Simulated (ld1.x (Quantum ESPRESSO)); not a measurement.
**Transferability test, TM potential for francium**

- Element: Fr (Z = 87)
- Generator: ld1.x (Quantum ESPRESSO) 7.5
- Type: norm-conserving Troullier–Martins (Kleinman–Bylander form)
- Functional: LDA (PZ)
- Relativity: scalar-relativistic
- Frozen core: [Rn]
- Valence charge: 1
- Reference configuration: 6d0 7s1 7p0
- Partial waves: 7s (bound): rc 3.20 bohr; 7p (bound, empty): rc 4.15 bohr; 6d (bound, empty): rc 4.20 bohr
- Local potential: all-electron potential smoothed inside 2.45 bohr (lloc = -1)
- Core correction: none

Energies are relative to the spin-unpolarised reference configuration 6d0 7s1 7p0; without spin polarisation the order of configurations can differ from experiment. Spin-polarised rows fill each open shell by Hund’s rule, majority spin first.

```tsv
valence configuration	charge	ΔE all-electron (eV)	error AE − PS (meV)
6d0 7s0.5 7p0	+0.5	1.627	+23
6d0 7s0 7p1	0	1.731	+105
6d1 7s0 7p0	0	1.992	+50
6d0.5 7s0.5 7p0	0	1.001	+11
6d0 7s1 7p0 (spin-polarised)	0	-0.104	+57
6d0 7s0.5 7p0 (spin-polarised)	+0.5	1.593	+51
```

Levels in the configuration 6d0.5 7s0.5 7p0:

| level | all-electron (eV) | pseudo (eV) |
| --- | --- | --- |
| 6d | -0.510 | -0.515 |
| 7s | -2.501 | -2.457 |

Note: ghost states, extra bound levels that the all-electron valence spectrum of the same l lacks: s at -33.0 eV, p at -11.3 eV. A true bound ghost makes a file unfit for plane-wave use.

Time and hardware: the run behind this took 2.4 s of wall time on one thread (processor not recorded).
